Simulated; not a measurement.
Trend from Hf4+ to Rn4+: ionisation energy by Delta-SCF between NIST ground configurations, and size. Method: Dirac Kohn-Sham, BLYP, spin-unpolarised, spherical densities, point nucleus; open shells fill j = l - 1/2 first; computed with a radial shooting solver on a logarithmic mesh with Libxc functionals.

| species | configuration | configuration of the ion | IE (eV) | NIST (eV) | kind | -e(HOMO) (eV) | outermost | <r> outermost (bohr) |
|---|---|---|---|---|---|---|---|---|
| Hf4+ | [Xe] 4f14 | [Xe] 4f13 | 68.533 | 68.37 | semi-emp. | 56.838 (4f7/2) | 5p3/2 | 1.34 |
| Ta4+ | [Xe] 4f14 5d1 | [Xe] 4f14 | 48.092 | 48.27 | semi-emp. | 41.590 (5d3/2) | 5d3/2 | 1.73 |
| W4+ | [Xe] 4f14 5d2 | [Xe] 4f14 5d1 | 50.594 | 51.6 | semi-emp. | 43.915 (5d3/2) | 5d3/2 | 1.65 |
| Re4+ | [Xe] 4f14 5d3 | [Xe] 4f14 5d2 | 53.096 | 52 | theory | 46.232 (5d3/2) | 5d3/2 | 1.59 |
| Os4+ | [Xe] 4f14 5d4 | [Xe] 4f14 5d3 | 55.586 | 55 | theory | 48.532 (5d3/2) | 5d3/2 | 1.53 |
| Ir4+ | [Xe] 4f14 5d5 | [Xe] 4f14 5d4 | 56.493 | 57 | theory | 49.388 (5d5/2) | 5d5/2 | 1.51 |
| Pt4+ | [Xe] 4f14 5d6 | [Xe] 4f14 5d5 | 58.906 | 56 | theory | 51.612 (5d5/2) | 5d5/2 | 1.46 |
| Au4+ | [Xe] 4f14 5d7 | [Xe] 4f14 5d6 | 61.301 | 60 | theory | 53.818 (5d5/2) | 5d5/2 | 1.41 |
| Hg4+ | [Xe] 4f14 5d8 | [Xe] 4f14 5d7 | 63.682 | 61.2 | exp. | 56.010 (5d5/2) | 5d5/2 | 1.36 |
| Tl4+ | [Xe] 4f14 5d9 | [Xe] 4f14 5d8 | 66.049 | 62.6 | exp. | 58.189 (5d5/2) | 5d5/2 | 1.32 |
| Pb4+ | [Xe] 4f14 5d10 | [Xe] 4f14 5d9 | 68.404 | 68.8 | semi-emp. | 60.357 (5d5/2) | 5d5/2 | 1.28 |
| Bi4+ | [Xe] 4f14 5d10 6s1 | [Xe] 4f14 5d10 | 56.701 | 54.86 | exp. | 51.005 (6s1/2) | 6s1/2 | 1.96 |
| Po4+ | [Hg] | [Xe] 4f14 5d10 6s1 | 59.725 | 57 | theory | 53.849 (6s1/2) | 6s1/2 | 1.89 |
| At4+ | [Hg] 6p1 | [Hg] | 50.619 | 50.390 | semi-emp. | 45.171 (6p1/2) | 6p1/2 | 2.05 |
| Rn4+ | [Hg] 6p2 | [Hg] 6p1 | 53.503 | 53 | theory | 47.864 (6p1/2) | 6p1/2 | 1.97 |

Reference values: NIST Atomic Spectra Database (exp. = measured, semi-emp. = semi-empirical, theory = theoretical value adopted there). Spin polarisation and multiplet splitting are left out, so open shells lie too high by an amount that depends on their filling.

Beside tabulated values, note that spin-unpolarised runs miss the spin-polarisation part of the exchange energy of open shells.

Cost: 30 timed runs behind this took 0.21 to 0.24 s of wall time each (median 0.23 s), on one thread (processor not recorded).
